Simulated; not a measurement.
The mean radii <r> (bohr) of the occupied orbitals of an atom or ion are listed with their occupations. Method: non-relativistic Kohn-Sham, LB94 model potential, spin-polarised, spherical densities, point nucleus; computed with a radial shooting solver on a logarithmic mesh with Libxc functionals.

| orbital | occ. | <r> |
|---|---|---|
| 1s down | 1 | 0.01480 |
| 1s up | 1 | 0.01480 |
| 2s down | 1 | 0.06169 |
| 2s up | 1 | 0.06169 |
| 2p down | 3 | 0.05194 |
| 2p up | 3 | 0.05194 |
| 3s up | 1 | 0.1512 |
| 3s down | 1 | 0.1511 |
| 3p up | 3 | 0.1429 |
| 3p down | 3 | 0.1428 |
| 3d up | 5 | 0.1233 |
| 3d down | 5 | 0.1232 |
| 4s up | 1 | 0.3030 |
| 4s down | 1 | 0.3034 |
| 4p up | 3 | 0.2988 |
| 4p down | 3 | 0.2992 |
| 4d up | 5 | 0.2870 |
| 4d down | 5 | 0.2874 |
| 4f up | 5 | 0.2598 |

Name the element and its charge. Open shells, if any, are filled with parallel spins first.

Answer. Z = 102, nobelium, charge +51: No51+ in [Kr] 4d10 4f5. The 1s radius gives Z: for a bare nucleus <r> = 1.5/Z, 0.01471 bohr for Z = 102, and screening makes it slightly larger (0.01480 here). The occupations add up to 51, and the charge is Z minus that.

Time and hardware: the calculation behind this needed 0.16 s (wall time) on one thread (processor not recorded).
